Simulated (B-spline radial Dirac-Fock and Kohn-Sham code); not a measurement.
**Ionisation of each subshell: Mt¹⁰⁰⁺**

System: the Mt¹⁰⁰⁺ ion in the configuration 1s2 2s2 2p5 (predicted ground configuration); nuclear rms radius 6.0196 fm (A = 277).

Method: ΔSCF Dirac-Fock with Breit, self-energy and vacuum polarisation, finite nucleus, configuration average. Computed with a B-spline atomic structure program. No correlation. Energies are counted from the vacuum level.

All terms are in eV, carry their sign (relaxation lowers the binding energy) and add up to the binding energy; ⟨r⟩ is the mean radius of the orbital in the initial state.

```
 subshell  −ε (Koopmans)  relaxation    Gaunt  retardation      QED  binding energy  ⟨r⟩ (bohr)
   K (1s)       191548.3      -31.52  -877.33        66.66  -481.47        190224.6       0.010
  L1 (2s)        47746.1       -3.55  -114.17         8.47   -93.90         47543.0       0.042
L2,3 (2p)        40537.1       -3.72  -130.45        23.74   -17.20         40409.5       0.045
```

For the deepest level, K (1s), the Breit terms make up -0.426 % of the binding energy, QED -0.253 % and orbital relaxation -0.017 %.

Going to the tabulated ground configuration of the next ion removes an electron from L2,3 (2p), computed at 40409.5 eV. NIST lists 37200 ± 500 eV as the ionisation energy of this species (theoretical), -3209.50 eV from the computed value. Where a p, d or f shell is open in either ion the computed value averages over both j values and all terms, while the table refers to the lowest levels; that difference holds spin-orbit splitting (largest in heavy or highly charged ions), term energies where several electrons share open shells, and correlation, and it can reach 10 % or more.
